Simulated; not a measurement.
Compare A (`BO[CH2][AlH2]`) with its isomer B (`OB[CH2][AlH2]`).

Isolated molecules relaxed with PBE0-D4/def2-TZVP; ΔE leaves out vibrations. CCSD(T)/CBS is the MP2 limit (def2-TZVPP, def2-QZVPP) plus CCSD(T) − MP2 in def2-TZVPP, frozen cores. Functionals use def2-TZVPP. B3LYP here is the variant with VWN-RPA as its local correlation; programs differ in this. One conformer a species, not always the lowest.

Task: Which isomer does CCSD(T)/CBS put lower? Give the gap. (Estimate.)

Result: the program gave: B, by 34.5 kcal/mol.

Task: Give E(B) − E(A) in kcal/mol with PBE0-D4, r2SCAN-D4, LDA (SPW92), B3LYP, CCSD(T)/def2-TZVPP, PBE-D4, B3LYP-D4. (Estimate.)

Result: The calculation gave: PBE0-D4 -35.1, r2SCAN-D4 -35.5, LDA (SPW92) -35.0, B3LYP -32.2, CCSD(T)/def2-TZVPP -34.2, PBE-D4 -33.9, B3LYP-D4 -32.3. None reverses the order clearly.

Task: Does the order hold for the free energy at 298.15 K (harmonic terms from PBE0-D4)? (Best estimate.)

Result: Computed: Yes: G(B) − G(A) = -33.7 kcal/mol, for one conformer each. Modes under 60 cm⁻¹, often nearly free rotors, make the harmonic entropy too high.

Largest T1 diagnostic: 0.014.

In def2-TZVPP, CCSD(T) changes the Hartree–Fock value by −2.3 kcal/mol (the triples alone add −0.1 kcal/mol) and MP2 changes it by −4.3 kcal/mol. From BLYP to BHLYP (50 % exact exchange), in def2-TZVPP and without D4, E(B) − E(A) moves by −2.0 kcal/mol.

Wall times of runs on species here (10 atoms): PBE0-D4/def2-TZVPP single point (2 runs), 3.6 to 4 s each; B3LYP-D4/def2-TZVPP single point (2 runs), 6 to 6.5 s each; PBE0-D4/def2-TZVP relaxation (2 runs), 45 to 91 s each; PBE0-D4/def2-TZVP vibrational analysis (2 runs), 2.4 to 2.6 min each. They ran on 2 threads of Arm Neoverse V1 or Intel Xeon Platinum 8259CL. The hosts were shared with other jobs. The program was a development build.
